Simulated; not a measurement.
# Two structures, one formula

Two relaxed structures of CH2OSSi, closed shell (PBE0-D4/def2-TZVP; forces vanish, vibrations not checked).

A:

```xyz
6
angstrom
O -0.7035 -2.1609 0.2309
C -0.5097 -0.8906 0.0035
Si 0.5043 0.6593 0.3089
S -1.4821 0.0768 -0.9137
H 1.4728 0.2613 -0.8049
H 0.0131 -2.4981 0.7852
```

B:

```tsv
atom	x (Å)	y (Å)	z (Å)
O1	-0.6437	-2.0924	0.5256
C2	-0.4466	-0.9877	0.1608
Si3	0.4336	0.6206	-0.0075
S4	-1.4190	0.1521	-0.9343
H5	1.6406	0.7206	-0.8582
H6	0.4351	1.5868	1.1137
```

Computed with an electronic-structure code (basis: def2-TZVPP); correlated methods freeze the cores. B3LYP uses VWN-RPA correlation.

Problem. Which structure is lower at CCSD(T), and by how much? (To be estimated.)

Solution. Computed: B, by 1.130 eV (electronic energy, against the other). By their contacts, A is CH₂OSSi ([OH][C]1[SiH][S]1) and B is CH₂OSSi ([O][C]1[SiH2][S]1).

All methods give the same order:

| method | E(B) − E(A) (eV) |
| --- | --- |
| PBE-D4 | -1.104 |
| r2SCAN-D4 | -1.231 |
| PBE0-D4 | -1.106 |
| B3LYP-D4 | -1.117 |
| wB97M-V | -1.040 |
| HF | -1.184 |
| MP2 | -1.267 |
| CCSD | -1.117 |
| CCSD(T) | -1.130 |

No T1 diagnostic of these runs exceeds 0.021.

Labels in which every atom is bracketed show which atoms are joined, not bond orders.

For scale, one of the runs: CCSD(T)/def2-TZVPP, 174 basis functions, launched by `dft run in.yaml --threads 2 --pin off --events-out ev --progress --plain --max-ram 4352MiB`. Hardware: 2 CPU threads of an AMD EPYC 7R43, shared host. Wall time 30 s; peak host memory 1.5 GiB.
